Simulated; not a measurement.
The numbers below are computed, except where a source is named.
Question: Cf19+, 79 electrons, occupied as [Xe] 4f14 5d10 6s1. Code: a radial shooting solver on a logarithmic mesh with Libxc functionals. Model: Dirac Kohn-Sham, BLYP, spin-unpolarised, spherical densities, finite nucleus; Fermi nuclear charge, rms radius 5.84 fm (estimated from 0.836 A^(1/3) + 0.57 fm). Some entries of the table are withheld. Estimate them.

orbital,occ.,eigenvalue (hartree),r(max) (bohr),<r> (bohr)
1s1/2,2,-4980.489,0.007213,0.01240
2s1/2,2,(1),0.04398,0.05117
2p1/2,2,-934.8127,0.03075,0.04100
2p3/2,4,-741.2643,0.04049,0.05208
3s1/2,2,-259.7294,0.1246,0.1336
3p1/2,2,-245.4615,0.1148,0.1249
3p3/2,4,-200.1154,0.1340,0.1448
3d3/2,4,-177.5172,0.1025,(2)
3d5/2,6,-168.6715,0.1075,(3)
4s1/2,2,-79.37864,0.2761,0.2883
4p1/2,2,-72.76348,0.2713,0.2853
4p3/2,4,-60.51240,0.3077,0.3232
4d3/2,4,-50.01144,0.2943,0.3172
4d5/2,6,-47.80660,0.3044,0.3281
4f5/2,6,(4),0.2546,0.3111
4f7/2,8,(5),0.2589,0.3162
5s1/2,2,-29.00342,0.5606,0.5801
5p1/2,2,(6),0.5716,0.5954
5p3/2,4,(7),0.6403,0.6651
5d3/2,4,-18.77888,0.6722,0.7090
5d5/2,6,-18.23748,0.6920,0.7290
6s1/2,1,-14.14506,1.062,1.070

Answer: 
(1) 2s1/2 eigenvalue (hartree): -965.4031
(2) 3d3/2 <r> (bohr): 0.1243
(3) 3d5/2 <r> (bohr): 0.1301
(4) 4f5/2 eigenvalue (hartree): -34.00103
(5) 4f7/2 eigenvalue (hartree): -33.39268
(6) 5p1/2 eigenvalue (hartree): -26.25190
(7) 5p3/2 eigenvalue (hartree): -22.93839

Time and hardware: the calculation behind this needed 0.16 s (wall time) on one thread (processor not recorded).
